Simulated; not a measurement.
Initial-state core-level shifts of neutral dubnium when its valence configuration changes from [Rn] 5f14 6d3 7s2. Method: scalar-relativistic Kohn-Sham, r2SCAN, spin-polarised, spherical densities, finite nucleus; open shells are filled with parallel spins first (spin-orbit coupling, left out, can overturn this in heavy ions); meta-GGA in the generalised Kohn-Sham scheme; Fermi nuclear charge, rms radius 5.96 fm (estimated from 0.836 A^(1/3) + 0.57 fm); computed with a radial shooting solver on a logarithmic mesh with Libxc functionals. Shifts are changes of the shell-averaged eigenvalues in eV (positive: less bound); the change of the density at the nucleus, which sets a Mossbauer isomer shift, is in e/bohr^3, on a base of 2.136e+07.

valence                    1s       2s       5s       6s  density at nucleus
5f14 6d4 7s1           +1.386   +1.439   +1.429   +1.453                -551
5f13 6d3 7s2 7p1      -10.005  -10.407  -10.503   -7.427                +599
5f13.5 6d3 7s2 7p0.5   -4.938   -5.133   -5.192   -3.694                +295
5f14 6d2.5 7s2 7p0.5   -1.669   -1.692   -1.687   -1.711                 +80
5f14 6d3 7p2           -3.526   -3.485   -3.502   -3.533               -1175
5f14 6d2 7s2 7p1       -3.320   -3.370   -3.355   -3.400                +158
5f12 6d4 7s1 7p2      -18.286  -19.057  -19.216  -12.813                +386
5f12.5 6d3 7s2 7p1.5  -15.190  -15.811  -15.920  -11.187                +914
5f12 6d3.5 7s2 7p1.5  -18.651  -19.467  -19.590  -13.144               +1139

Time and hardware: 10 timed runs behind this took 0.3 to 0.34 s of wall time each (median 0.33 s), on one thread of Arm Neoverse V2. The hosts were shared with other jobs, which can slow a run.
